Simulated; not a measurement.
Born–Oppenheimer molecular dynamics of C₂H₁₀MgOSi (15 atoms, charge 0, multiplicity 1). It starts from a rough guess of a transition structure, not a stationary point.

Computed with UKS PBE0-D4/STO-3G.

```
ensemble                      : NVE (velocity Verlet)
time step                     : 0.5 fs
steps asked                   : 150
starting velocities drawn for : 600 K
seed                          : 568082
```

First frame:

```xyz
15
Properties=species:S:1:pos:R:3
Mg -1.055 -0.280 -0.581
O 1.358 -0.409 -0.658
C 2.738 -0.487 -0.780
C -3.001 -0.062 -1.373
H 0.892 -0.013 0.466
Si 0.029 0.543 2.033
H 3.200 0.504 -0.671
H 3.161 -1.160 -0.022
H 2.987 -0.880 -1.770
H -3.728 -0.274 -0.590
H -3.136 0.978 -1.674
H -3.242 -0.688 -2.230
H -0.806 1.768 2.142
H 1.246 0.900 2.788
H -0.643 -0.440 2.919
```

Problem. How far do the bonds stretch over the last three quarters of this one trajectory? (Pairs bonded in most of those frames.)

Solution. 
```json
{"bond": "Mg1–O2", "mean (Å)": "1.945", "spread (Å)": "0.108", "shortest": "1.75", "longest": "2.12"}
{"bond": "Mg1–C4", "mean (Å)": "1.975", "spread (Å)": "0.091", "shortest": "1.87", "longest": "2.15"}
{"bond": "Mg1–Si6", "mean (Å)": "2.390", "spread (Å)": "0.212", "shortest": "2.09", "longest": "2.76"}
{"bond": "O2–C3", "mean (Å)": "1.476", "spread (Å)": "0.078", "shortest": "1.36", "longest": "1.62"}
{"bond": "O2–H5", "mean (Å)": "1.042", "spread (Å)": "0.063", "shortest": "0.93", "longest": "1.16"}
{"bond": "C3–H7", "mean (Å)": "1.121", "spread (Å)": "0.069", "shortest": "1.01", "longest": "1.23"}
{"bond": "C3–H8", "mean (Å)": "1.113", "spread (Å)": "0.030", "shortest": "1.06", "longest": "1.16"}
{"bond": "C3–H9", "mean (Å)": "1.107", "spread (Å)": "0.030", "shortest": "1.05", "longest": "1.16"}
{"bond": "C4–H10", "mean (Å)": "1.099", "spread (Å)": "0.014", "shortest": "1.07", "longest": "1.12"}
{"bond": "C4–H11", "mean (Å)": "1.101", "spread (Å)": "0.020", "shortest": "1.07", "longest": "1.13"}
{"bond": "C4–H12", "mean (Å)": "1.098", "spread (Å)": "0.005", "shortest": "1.09", "longest": "1.11"}
{"bond": "Si6–H13", "mean (Å)": "1.455", "spread (Å)": "0.032", "shortest": "1.40", "longest": "1.51"}
{"bond": "Si6–H14", "mean (Å)": "1.478", "spread (Å)": "0.025", "shortest": "1.43", "longest": "1.52"}
{"bond": "Si6–H15", "mean (Å)": "1.464", "spread (Å)": "0.057", "shortest": "1.37", "longest": "1.55"}
```

Pairs bonded in part of these frames only: Mg1–H5 48 %, H5–Si6 5 %.

Mean temperature of the second half: 1524 K. The conserved energy stayed within 0.45 meV per atom of its start (net change 0.3 meV per atom), so the integration is sound. The kinetic energy rose, since the run started high on the potential surface and went downhill. A run of 0.075 ps of so small a system gives no equilibrium averages. The orbitals were unrestricted but ended closed-shell. Limits of this set-up: minimal basis.

The run took 11 min on 1 thread of Arm Neoverse V2 (shared host), peak memory 0.16 GiB.
